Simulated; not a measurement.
Someone proposes this structure and relaxes it. GeI4 (intended: SMILES [I][Ge]([I])([I])[I]), every atom displaced at random, sigma 0.20 A.

```xyz
5

I     -1.2170     2.0441    -0.9800
Ge     0.1192    -0.0651     0.1410
I     -1.4297    -1.7192    -0.3767
I      0.3880     0.3276     2.4809
I      2.1395    -0.5875    -1.2652
```
Charge 0, spin multiplicity 1.

Calculation: PBE0/def2-TZVP with def2 ECPs, restricted.

After 5 energy evaluations the energy has fallen by 0.64 eV and the intended bonds are there. The end point (Td): minimum.

Final geometry:
```xyz
5

I     -1.0478     2.0720    -0.9432
Ge     0.0000     0.0000     0.0000
I     -1.5555    -1.9398    -0.3139
I      0.4447     0.3272     2.4446
I      2.1585    -0.4595    -1.1875
```

Bonds are judged by distance (1.2 times the sum of covalent radii, 1.32 for bridging hydrogen, 1.5 where pieces are held stiffly; atoms across a flat four-ring of two O, N, S or halogen bridges, and doubly bridged s-block atoms, are not joined).
